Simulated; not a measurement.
Species: the fermium ion Fm89+. Configuration: [Ne] 3s1. Calculated with a radial shooting solver on a logarithmic mesh with Libxc functionals: Dirac Kohn-Sham, PBE, spin-unpolarised, spherical densities, point nucleus.

Normalised radial functions P(r) = r R(r) (large component), r in bohr:

r,1s1/2
0.0005558,2.4611
0.0007654,2.9992
0.001046,3.6095
0.00144,4.3187
0.001983,5.0914
0.002709,5.8623
0.003731,6.5907
0.005138,7.1321
0.007019,7.3239
0.009666,7.0104
0.01321,6.1109
0.01819,4.6464
0.02504,2.9367
0.03421,1.4712
0.04712,0.5138
0.06437,0.1166
0.08864,0.0134
0.1221,0.0006
0.1668,0.0000
0.2297,0.0000
0.3163,0.0000

1s1/2: eigenvalue -152364 eV, 0 radial nodes, <r> = 0.0120 bohr, 90 % of the charge inside 0.0224 bohr.

Time and hardware: the run behind this took 0.05 s on one thread (processor not recorded).
